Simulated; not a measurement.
Task: Coherent X-ray form factor from a spherical all-electron density. Method: non-relativistic Kohn-Sham, exchange-only B88, spin-polarised, spherical densities, point nucleus; computed with a radial shooting solver on a logarithmic mesh with Libxc functionals.

| sin(theta)/lambda (1/angstrom) | f0 (electrons) |
|---|---|
| 0.05 | 72.649 |
| 0.1 | 71.619 |
| 0.15 | 69.975 |
| 0.2 | 67.815 |
| 0.25 | 65.261 |
| 0.3 | 62.443 |
| 0.4 | 56.496 |
| 0.5 | 50.757 |
| 0.6 | 45.644 |
| 0.8 | 37.482 |
| 1 | 31.247 |
| 1.25 | 25.049 |
| 1.5 | 20.400 |
| 2 | 15.119 |

The species is in the configuration that NIST lists as its ground one. Which atom or ion scatters so?

Result: The astatine ion At12+, [Xe] 4f14 5d5. Extrapolating in s^2 from the first two rows gives f0(0) = 73.0, near the electron count 73; among species with that count, the fall with angle is slower the higher Z, and the table is that of Z = 85; from so few rows the species is fixed only to a neighbour or two.

Run time: the run behind this needed 0.22 s of wall time on one thread (processor not recorded).
